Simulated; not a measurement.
Consider the substitution at a C–C bond: `O=C(/C=C/O)C(F)(F)F` + `FC(F)(F)S` → `FC(F)(F)SC(F)(F)F` + `O=C/C=C\O`.

Computed with an electronic-structure code on PBE0-D4/def2-TZVP structures; ΔE is electronic, products minus reactants. CBS: MP2 limit from def2 TZ/QZ plus the TZ coupled-cluster correction, frozen cores. Double bonds are as drawn, so ΔE can hold a change between cis and trans. Functionals use def2-TZVPP. B3LYP here is the variant with VWN-RPA as its local correlation; programs differ in this. Each species was taken in one conformer, which may not be the lowest.

Task: Is it downhill or uphill in electronic energy at CCSD(T)/CBS, and by how much? (Best estimate.)

Result: Computed: Uphill: ΔE = +11.8 kJ/mol.

Task: What do these levels give: BLYP-D4, r2SCAN-D4, PBE0-D4, r2SCAN0-D4, BHLYP-D4, PBE, B3LYP, LC-ωPBE, RPA@PBE/def2-TZVPP, HF/def2-SVP, HF/def2-TZVPP, SCS-MP2/def2-TZVPP? (An estimate is asked.)

Result: Computed: BLYP-D4 -1.9, r2SCAN-D4 0.6, PBE0-D4 4.5, r2SCAN0-D4 8.0, BHLYP-D4 16.6, PBE -3.6, B3LYP 9.7, LC-ωPBE 13.6, RPA@PBE/def2-TZVPP 16.1, HF/def2-SVP 51.1, HF/def2-TZVPP 40.1, SCS-MP2/def2-TZVPP 20.1 kJ/mol.

Largest T1 diagnostic among the species: 0.018.

At CCSD(T), def2-SVP lies +15.1 kJ/mol from the extrapolated value and def2-TZVPP +5.0 kJ/mol. The D4 term adds −3.6 kJ/mol with B3LYP and −1.7 kJ/mol with PBE0; it sums over pairs of atoms, weighted by their polarisabilities, and B3LYP, whose exchange is more repulsive, gets the larger term.

Wall-clock times of runs on species here (6 to 12 atoms): BLYP-D4/def2-TZVPP single point (4 runs), 1.1 to 6.5 s each on 2 threads, plus one NVIDIA H100 GPU for 2 of the runs; PBE0-D4/def2-TZVP vibrational analysis (4 runs), 49 s to 2.6 min each on 2 threads, plus one NVIDIA H100 GPU for 2 of the runs. The processor was AMD EPYC 7R13 (where recorded). Some hosts and some GPUs were shared, and the program was a development build.
